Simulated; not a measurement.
F IV, 6 electrons, occupied as [He] 2s2 2p(up 1, down 1) (spins set by hand, not the high-spin state). Calculated with a radial shooting solver on a logarithmic mesh with Libxc functionals: scalar-relativistic Kohn-Sham, SCAN, spin-polarised, spherical densities, finite nucleus; meta-GGA in the generalised Kohn-Sham scheme; Fermi nuclear charge, rms radius 2.8976 fm.

X-ray form factor f0, the Fourier transform of the density (f0(0) = 6):

sin(theta)/lambda (1/angstrom)  f0 (electrons)
0.05                                     5.934
0.1                                      5.744
0.15                                     5.449
0.2                                      5.076
0.25                                     4.658
0.3                                      4.225
0.4                                      3.407
0.5                                      2.745
0.6                                      2.266
0.8                                      1.728
1                                        1.483
1.25                                     1.298
1.5                                      1.135
2                                        0.825

The calculation behind this needed 0.16 s (wall time) on one thread (processor not recorded).
